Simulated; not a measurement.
These are frozen-core CCSD(T)/cc-pVTZ // PBE0-D3(BJ)/def2-TZVP values and carry that method's errors. The geometry is that of the parent before the electron was removed.

Input:
```yaml
crystal:
  periodic: [false, false, false]
  atoms:
    - { symbol: B, position_ang: [1.719609, 0.422332, -0.253725] }
    - { symbol: B, position_ang: [0.347232, -0.024832, -0.000421] }
    - { symbol: C, position_ang: [-0.998275, -0.400949, 0.285456] }
    - { symbol: N, position_ang: [-2.09761, -0.818652, 0.512841] }
    - { symbol: H, position_ang: [2.835978, 0.795129, -0.270764] }
    - { symbol: H, position_ang: [1.126514, 0.276443, 1.019348] }
    - { symbol: H, position_ang: [-2.933439, -0.249468, 0.595745] }
basis:
  gaussian: { orbitals: cc-pVTZ }
correlation:
  method: ccsd_t
total_charge: 1
magnetization:
  spin_polarized: true
  initial_magnetization: 1
```

Output:

```
WARN dft: RAYON_NUM_THREADS=2 ignored (pool sized by the plan → 2); use --threads N
Functional definition: HF
938 factors; integrals over basis functions are off by at most 1.2e-3 eV
mean field evaluation 1: about -3889.4264 eV, gradient 2.7e1 eV
mean field evaluation 2: about -3889.4302 eV, gradient 2.7e1 eV
mean field evaluation 4: about -3893.3261 eV, gradient 4.3e0 eV
mean field evaluation 8: about -3893.4882 eV, gradient 3.5e-1 eV
mean field evaluation 16: about -3893.5086 eV, gradient 1.0e-5 eV
mean field evaluation 32: about -3893.0956 eV, gradient 2.8e0 eV
mean field evaluation 64: about -3891.2253 eV, gradient 2.4e-1 eV
mean field evaluation 96: about -3891.2031 eV, gradient 7.0e-1 eV
mean field -3893.50858985 eV, -143.0838015619 hartree, gradient 2.0e-6 eV, S^2 0.847377; 2 other end points of the search recorded, 0 dependent functions left out
4 core orbitals not correlated
reference -3893.50858985 eV, -143.0838015619 hartree; 9, 8 occupied and 149, 150 virtual orbitals, 938 factors
second order -13.72645431 eV of doubles, -0.00000000 eV of singles
cycle   1  -13.90991196 eV  change   -1.8e-1 eV  update   1.2e-1
cycle   2  -14.40611964 eV  change   -5.0e-1 eV  update   4.2e-2
cycle   3  -14.57406097 eV  change   -1.7e-1 eV  update   3.0e-2
cycle   4  -14.58266016 eV  change   -8.6e-3 eV  update   1.4e-2
cycle   5  -14.59126723 eV  change   -8.6e-3 eV  update   7.9e-3
cycle   6  -14.59309046 eV  change   -1.8e-3 eV  update   2.8e-3
cycle   7  -14.59390933 eV  change   -8.2e-4 eV  update   1.3e-3
cycle   8  -14.59457785 eV  change   -6.7e-4 eV  update   6.8e-4
cycle   9  -14.59445027 eV  change    1.3e-4 eV  update   3.1e-4
cycle  10  -14.59431489 eV  change    1.4e-4 eV  update   1.6e-4
cycle  11  -14.59439163 eV  change   -7.7e-5 eV  update   6.9e-5
cycle  12  -14.59439327 eV  change   -1.6e-6 eV  update   3.0e-5
cycle  13  -14.59442687 eV  change   -3.4e-5 eV  update   1.4e-5
cycle  14  -14.59442887 eV  change   -2.0e-6 eV  update   7.5e-6
perturbative correction -0.76426000 eV, -0.0280860371 hartree
Total energy: -3908.86727872 eV, -143.6482229675 hartree
```

Cost: about 2.1 core-minutes (a rough figure).
